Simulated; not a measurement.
Reactions of F₃IZr, SMILES `[F][Zr]([F])([F])[I]`.

Computed with an electronic-structure code on PBE0-D4/def2-TZVP structures; ΔE is electronic, products minus reactants. CBS: MP2 limit from def2 TZ/QZ plus the TZ coupled-cluster correction, frozen cores. This one scheme is used for every species. DFT in def2-TZVPP. Elements past krypton have def2 core potentials. For Br, I, In, Sn, Zr outer-core shells are correlated without core-valence functions, which leaves a few kJ/mol of doubt a bond. Scalar relativity is left out up to krypton. One conformer a species, not always the lowest.

```csv
reaction,LDA (SPW92) (kcal/mol),ωB97M-V (kcal/mol),PBE0-D4 (kcal/mol),revPBE-D4 (kcal/mol)
`[F][Zr]([F])([F])[I]` + `C#CC(C)F` → `C#[C][Zr]([F])([F])[F]` + `CC(F)I`,35.6,33.7,34.9,31.1
`[F][Zr]([F])([F])[I]` + `[Br][InH2]` → `[F][Zr]([F])([F])[Br]` + `[InH2][I]`,-4.9,-4.9,-4.9,-4.7
`[F][Zr]([F])([F])[I]` + `CC(C)(C)[NH][Sn]([Cl])([Cl])[Cl]` → `CC(C)(C)[NH][Zr]([F])([F])[F]` + `[Cl][Sn]([Cl])([Cl])[I]`,-4.8,-4.3,-4.9,-4.9
`[F][Zr]([F])([F])[I]` + `CNC` → `C[N](C)[Zr]([F])([F])[F]` + HI,16.2,18.1,18.7,16.4
`[F][Zr]([F])([F])[I]` + `C=CN(C)C` → `C[N](C)[Zr]([F])([F])[F]` + `C=CI`,29.1,25.3,26.7,24.3
`[F][Zr]([F])([F])[I]` + `[CH3][Al]([CH3])[F]` → `[CH3][Zr]([F])([F])[F]` + `[CH3][Al]([F])[I]`,9.4,8.3,8.3,8.4
`[F][Zr]([F])([F])[I]` + CH₄ → `[CH3][Zr]([F])([F])[F]` + HI,44.7,45.4,46.5,45.1
`[F][Zr]([F])([F])[I]` + `C=C(S)I` → `[F][Zr]([F])([I])[I]` + `C=C(F)S`,10.4,13.0,11.3,14.8
`[F][Zr]([F])([F])[I]` + `CN(C)[Si]N` → `C[N](C)[Zr]([F])([F])[I]` + `N[Si]F`,5.2,3.3,4.1,6.0
`[F][Zr]([F])([F])[I]` + `C[N](C)[Al]([OH])[OH]` → `C[N](C)[Zr]([F])([F])[I]` + `[OH][Al]([OH])[F]`,-0.8,-1.0,-1.8,-1.3
```

(1) Give the CCSD(T)/CBS values in the same order. (An estimate is asked.)

Largest T1 diagnostic: 0.017, for `C#[C][Zr]([F])([F])[F]`.

Results:

(1) The program gave: 32.6, -5.4, -4.6, 17.7, 22.7, 7.3, 46.2, 14.4, 1.4, -4.5 kcal/mol.

Wall times of runs on species here (2 to 19 atoms): revPBE-D4/def2-TZVPP single point (27 runs), 0.25 to 9 s each on 2 to 6 threads, plus one NVIDIA H100 GPU for 4 of the runs; PBE0-D4/def2-TZVP vibrational analysis (25 runs), 1.7 s to 3.8 min each on 2 to 4 threads, plus one NVIDIA H100 GPU for 2 of the runs. They ran on various AMD EPYC, Arm Neoverse and Intel Xeon processors (where recorded). Some hosts and some GPUs were shared with other jobs. The program was a development build.
